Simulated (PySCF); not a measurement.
## How methods differ on the fine-structure interval of Md⁹⁶⁺

Md⁹⁶⁺ [He] 2s2 2p1 [2p1/2^1, M_J = 1/2] → Md⁹⁶⁺ [He] 2s2 2p1 [2p3/2^1, M_J = 3/2], as a difference of total energies. Computed with PySCF 2.14 in an even-tempered Gaussian basis (16 s from 110 bohr⁻², ratio 2.4; 14 p from 140 bohr⁻², ratio 2.4; 5 d from 440 bohr⁻², ratio 2.6; 4 f from 660 bohr⁻², ratio 2.6), with the two-component X2C-1e Hamiltonian. Correlated levels: nothing frozen; the 26 highest virtual spinors dropped. "Screened" scales the spin-orbit matrix elements by Boettger's factors to mimic the two-electron term; Breit and QED terms are absent.

```csv
method,fine-structure interval (cm⁻¹)
GHF (screened spin-orbit),52987000
GMP2 (screened spin-orbit),52957000
GHF (bare spin-orbit),54387000
```
